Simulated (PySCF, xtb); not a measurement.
C₄H₅NSi, SMILES [SiH2]1C(=CC1)C#N.

Harmonic wavenumbers (cm⁻¹) from GFN2-xTB (xtb) at its own minimum, in rising order: 143, 146, 235, 440, 441, 458, 517, 561, 608, 633, 719, 731, 763, 806, 999, 1047, 1134, 1195, 1207, 1453, 1615, 2297, 2301, 2341, 2972, 2993, 3068.

Problem. What does ωB97X-D3(BJ)/def2-SVP in PySCF give at its own minimum? (Estimate from the structure and the level; the computed values follow.)

Solution. 160, 162, 219, 476, 481, 527, 558, 638, 687, 721, 800, 809, 909, 961, 977, 1115, 1153, 1204, 1266, 1426, 1682, 2272, 2276, 2417, 3099, 3157, 3174. Paired by order, the mean absolute difference is 64 cm⁻¹ and the zero-point energies are 45.5 and 47.6 kcal/mol.
